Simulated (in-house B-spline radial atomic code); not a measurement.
# Ionising the neptunium ion Np³⁺ with different functionals

Computed with an all-electron radial atomic-structure program (B-spline basis): four-component Dirac-Coulomb Hamiltonian, Fermi nucleus of rms radius 5.74355 fm, spin-restricted, spherical fractional occupations for the functionals, and exact exchange of hybrids averaged over the configuration. The ionisation energy is the difference of two self-consistent energies, [Rn] 5f4 → [Rn] 5f3, without Breit or QED terms; ε is the level of the shell that loses the electron (mean over j). The electron is taken from both j subshells in proportion to 2j + 1, so the result is a j average, not the step between ground levels.

| method | rung | ΔSCF (eV) | -ε(5f) (eV) |
| --- | --- | --- | --- |
| B97-1 | global hybrid | ? | ? |
| B3LYP | global hybrid | ? | ? |
| wB97X | range-separated hybrid | 33.31 | 31.08 |
| LC-wPBE | range-separated hybrid | 33.52 | 31.48 |

(1) What does B97-1 give?

(2) What does B3LYP give?

(3) Among the functionals, which spreads more, the ΔSCF values or the orbital energies?

(4) How do they compare with the NIST value?

Answers

(1) ΔSCF 33.54 eV, and -ε(5f) = 28.34 eV.

(2) ΔSCF 33.57 eV, and -ε(5f) = 28.30 eV.

(3) The orbital energies: ΔSCF values span about 0.27 eV and the orbital energies 3.18 eV; here energy differences depend much less on the functional than eigenvalues do.

(4) NIST lists 33.8 eV ± 0.4 (semi-empirical, ground level to ground level). Errors run from -0.49 to -0.23 eV; all lie within about twice that uncertainty, so the table can't rank the methods.

Time and hardware: 4 timed runs behind this needed 2.3 to 11 s of wall time each, on one thread (processor not recorded).
